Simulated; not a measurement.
Reactions of C$_{4}$H$_{10}$F$_{3}$NZr (`CC(C)(C)[NH][Zr]([F])([F])[F]`).

Calculated with an electronic-structure code (gas phase, PBE0-D4/def2-TZVP geometries, no zero-point term in ΔE). CBS: MP2 limit from def2 TZ/QZ plus the TZ coupled-cluster correction, frozen cores. This one scheme is used for every species. Functionals use def2-TZVPP. Elements past krypton have def2 core potentials. For Br, Ga, Se, Te, Ti, Zr outer-core shells are correlated without core-valence functions, which leaves a few kJ/mol of doubt a bond. Scalar relativity is left out up to krypton. One conformer a species, not always the lowest.

| reaction | ωB97M-V (kJ/mol) | B2PLYP (kJ/mol) | ωB97X-V (kJ/mol) | r2SCAN-D4 (kJ/mol) | CCSD(T)/CBS(def2) (kJ/mol) |
| --- | --- | --- | --- | --- | --- |
| `CC(C)(C)[NH][Zr]([F])([F])[F]` + `CCN` → `CCNC(C)(C)C` + `[NH2][Zr]([F])([F])[F]` | 12 | 17 | 13 | 15 | 17 |
| `CC(C)(C)[NH][Zr]([F])([F])[F]` + `F[Si](F)(F)Br` → `[F][Zr]([F])([F])[Br]` + `CC(C)(C)N[Si](F)(F)F` | -80 | -80 | -80 | -81 | -74 |
| `CC(C)(C)[NH][Zr]([F])([F])[F]` + `O[CH2][GaH2]` → `CO[CH2][GaH2]` + `CC(C)[NH][Zr]([F])([F])[F]` | 47 | 40 | 44 | 44 | 51 |
| `CC(C)(C)[NH][Zr]([F])([F])[F]` + `F[SiH3]` → `C[SiH2]F` + `CC(C)[NH][Zr]([F])([F])[F]` | -40 | -43 | -38 | -43 | -36 |
| `CC(C)(C)[NH][Zr]([F])([F])[F]` + `C#C` → `C#[C][Zr]([F])([F])[F]` + `CC(C)(C)N` | 48 | 44 | 48 | 45 | 52 |
| `CC(C)(C)[NH][Zr]([F])([F])[F]` + `CNC` → `C[N](C)[Zr]([F])([F])[F]` + `CC(C)(C)N` | 6 | 1 | 5 | 3 | 5 |
| `CC(C)(C)[NH][Zr]([F])([F])[F]` + `C[O][Ti]([F])([SH])[Cl]` → `[F][Zr]([F])([F])[SH]` + `C[O][Ti]([F])([Cl])[NH]C(C)(C)C` | -6 | -1 | -7 | -4 | -9 |
| `CC(C)(C)[NH][Zr]([F])([F])[F]` + `FC(F)(F)[TeH]` → `C[Te]C(F)(F)F` + `CC(C)[NH][Zr]([F])([F])[F]` | -1 | -7 | -1 | -3 | -5 |
| `CC(C)(C)[NH][Zr]([F])([F])[F]` + `FC(F)(F)[SeH]` → `C[Se]C(F)(F)F` + `CC(C)[NH][Zr]([F])([F])[F]` | 6 | 0 | 5 | 4 | 6 |
| `CC(C)(C)[NH][Zr]([F])([F])[F]` + `C=CN[SiH3]` → `C=CN([SiH3])C(C)(C)C` + `[NH2][Zr]([F])([F])[F]` | 23 | 33 | 25 | 27 | 26 |

Largest T1 diagnostic: 0.024, for `C[O][Ti]([F])([SH])[Cl]`.

Wall-clock times of runs on species here (4 to 23 atoms): PBE0-D4/def2-TZVPP single point (26 runs), 0.4 to 19 s each on 2 to 5 threads, plus one NVIDIA H100 GPU for 8 of the runs; PBE0-D4/def2-TZVP vibrational analysis (19 runs), 6 s to 5.1 min each on 2 to 4 threads, plus one NVIDIA H100 GPU for 2 of the runs. They ran on various AMD EPYC, Arm Neoverse and Intel Xeon processors (where recorded). Some hosts and some GPUs were shared, and the program was a development build.
